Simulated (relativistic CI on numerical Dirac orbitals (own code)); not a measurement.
# One change at a time: Fm XCIII

Base calculation: Dirac-Coulomb-Breit CI, KLI orbitals optimised for each configuration, model QED (radiative potential, 1s self-energy scaled to tabulated hydrogen-like ionisation energies), unscaled Slater integrals.

CI space (outside the closed core 1s2): 2s2.2p4, 2s.2p5, 2p6, 2s2.2p3.3s, 2s2.2p3.3p, 2s2.2p3.3d, 2p5.3s, 2p5.3p, 2p5.3d, 2s.2p4.3s, 2s.2p4.3p, 2s.2p4.3d, 2s2.2p3.4s, 2s2.2p3.4p, 2s2.2p3.4d, 2s2.2p3.4f. Levels of other configurations are missing.

The lowest level and the first level of each name with at least 55 % of one term (blank where a level has no safe partner in the second run):

| Level | Base (eV) | Shift (eV) |
| --- | --- | --- |
| 2s2.2p4 3P_2 | 0.0 | 0.0 |
| 2s2.2p4 1S_0 | 98.2 |  |
| 2s2.2p4 3P_1 | 6017.4 | -6017.4 |
| 2s2.2p4 1D_2 | 6032.2 | -5976.9 |
| 2s.2p5 3P°_2 | 6689.5 | -6243.1 |
| 2s.2p5 1P°_1 | 6824.5 |  |
| 2s2.2p4 3P_0 | 12123.2 |  |
| 2s.2p5 3P°_0 | 12737.9 | -12291.5 |
| 2s.2p5 3P°_1 | 12781.7 |  |
| 2p6 1S_0 | 13573.1 | -12531.2 |
| 2s2.2p3.3p 3P_0 | 17526.1 | -345.2 |
| 2s2.2p3.3d 3P°_0 | 17638.7 |  |
| 2s2.2p3.3s 3S°_1 | 21520.6 |  |
| 2s2.2p3.3s 3D°_3 | 21521.4 | -4412.9 |
| 2s2.2p3.3s 1D°_2 | 21537.2 | -4412.2 |
| 2s2.2p3.3s 3P°_0 | 21617.2 | -4467.5 |
| 2s2.2p3.3s 3P°_1 | 21620.0 | -4470.3 |
| 2s2.2p3.3p 3D_1 | 21805.1 | -4572.8 |
| 2s.2p4.3s 5P_3 | 22085.8 | -4687.5 |
| 2s.2p4.3s 3P_2 | 22137.3 |  |
| 2s.2p4.3s 3S_1 | 22261.2 |  |
| 2s.2p4.3s 1S_0 | 22327.9 |  |

At this charge energies of transitions that change n are usually good to better than 1 %, and those within a shell (Δn = 0) to a few per cent.

(1) One thing was changed in a second run, which moved the levels as shown. Which?
A. valence Slater integrals scaled by 0.9
B. configuration mixing switched off
C. QED terms removed
D. Breit term removed
E. non-relativistic limit

## Answers

(1) E. Non-relativistic limit. Without relativity the fine structure collapses and s electrons lose their extra binding.

LS names give the leading component of a level, which can be under half, so a name can repeat, a term be missing and a line seem to break the LS rules.

Timing: of two timed runs behind this, the shorter needed 0.21 s of wall time and the longer 0.71 s, on one thread (processor not recorded).
